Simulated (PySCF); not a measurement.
Several molecules and their computed UV-vis stick spectra, shuffled. Level of theory: TDDFT PBE0/def2-SVPD, vertical, gas phase, core orbitals frozen in the response (PySCF 2.14.0, density-fitted response routines). Geometries: PBE0-D3(BJ)/def2-SVP; one conformer of each isolated species. Triplets are in the Tamm–Dancoff approximation. Atoms past krypton carry core potentials; spin–orbit coupling is left out.

A. `F/C=C/[CH2][AlH2]`
B. `CCCSC(F)(F)F`
C. `C[SiH2]B(O)O`
D. `C[N]1C=[N](C)->[In]1([CH3])[CH3]`

Lowest singlet levels (six at most, fewer where fewer were computed) with oscillator strengths:

1. 6.74 eV (f 0.147); 6.83 eV (f 0.051); 7.53 eV (f 0.001); 7.60 eV (f 0.034); 7.67 eV (f 0.002); 7.71 eV (f 0.010); T1 5.47 eV
2. 4.95 eV (f 0.000); 5.07 eV (f 0.000); 5.58 eV (f 0.137); 5.69 eV (f 0.000); 6.10 eV (f 0.009); 6.12 eV (f 0.142); T1 3.95 eV
3. 5.73 eV (f 0.000); 7.09 eV (f 0.040); 7.28 eV (f 0.003); 7.71 eV (f 0.002); 7.73 eV (f 0.019); 8.03 eV (f 0.052)
4. 5.31 eV (f 0.166); 5.73 eV (f 0.054); 6.24 eV (f 0.016); 6.32 eV (f 0.012); 6.70 eV (f 0.005); 6.88 eV (f 0.018); T1 3.71 eV

**Question.** Which spectrum belongs to which structure?

**Answer.** 1 = C, 2 = D, 3 = B, 4 = A.
- A: S1 at 5.31 eV, HOMO→LUMO (89%); Löwdin shares by element: HOMO carbon 65%, aluminium 14% (atoms not listed hold the other 21%); LUMO carbon 44%, aluminium 32% (atoms not listed hold the other 24%); HOMO -6.92 and LUMO -0.83 eV.
- B: S1 at 5.73 eV, HOMO→LUMO (92%); Löwdin shares by element: HOMO sulfur 70%, carbon 20% or more; LUMO sulfur 49%, carbon 20% or more, hydrogen 4% or more (atoms not listed hold the other 26%); HOMO -7.49 and LUMO -0.06 eV.
- C: S1 at 6.74 eV, HOMO→LUMO (91%), HOMO→LUMO+1 (8%); Löwdin shares by element: HOMO silicon 32%, boron 27%, carbon 9%, oxygen 8% or more (atoms not listed hold the other 24%); LUMO oxygen 38%, boron 30%, hydrogen 14% or more (atoms not listed hold the other 19%); HOMO -8.06 and LUMO -0.37 eV.
- D: S1 at 4.95 eV, HOMO→LUMO (97%); Löwdin shares by element: HOMO nitrogen 68%, carbon 14% or more (atoms not listed hold the other 18%); LUMO indium 56%, carbon 13% or more (atoms not listed hold the other 31%); HOMO -5.89 and LUMO -0.01 eV.

Timing: 4 timed runs behind this (TDDFT PBE0/def2-SVPD; inputs of 11 to 21 atoms) took 26 s to 3.7 min of wall time each, on one thread of AMD EPYC (where recorded). Some hosts were shared, so the times are rough.
